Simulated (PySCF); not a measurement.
The PySCF input:
```python
from pyscf import gto, scf, dft

mol = gto.Mole()
mol.atom = '''
    Sb   -0.008543   -0.396625    0.030064
    Cl   -2.648928   -0.337812    0.044501
    Cl    0.042681    1.981450   -0.150194
    Cl    2.631877   -0.453761    0.015500
'''
mol.basis = 'sto-3g'
mol.charge = -1
mol.spin = 5
mol.verbose = 4
mol.build()

mf = dft.ROKS(mol)
mf.xc = 'camb3lyp'
mf.kernel()
mf.analyze()
```

Task: What nuclear repulsion energy does CAMB3LYP/STO-3G give?

Result: 654.6729 Eh

Task: Predict the total energy from CAMB3LYP/STO-3G.

Result: -7618.8534 Eh

Task: What number of basis functions does CAMB3LYP/STO-3G give?

Result: 54

The input sets a sextet, a high-spin state of an anion whose ground state is expected to be a doublet. Its 54 spin-up electrons fill all 54 orbitals of the minimal basis, and the highest singly occupied level lies at +0.30 Eh. The electrons there are held only by the small basis, so the total energy isn't that of a bound anion.

The total energy belongs to the state on which the SCF converged, which isn't shown to be the lowest sextet. The nuclear repulsion energy follows from the geometry alone, and the number of basis functions from the atoms and the basis set.
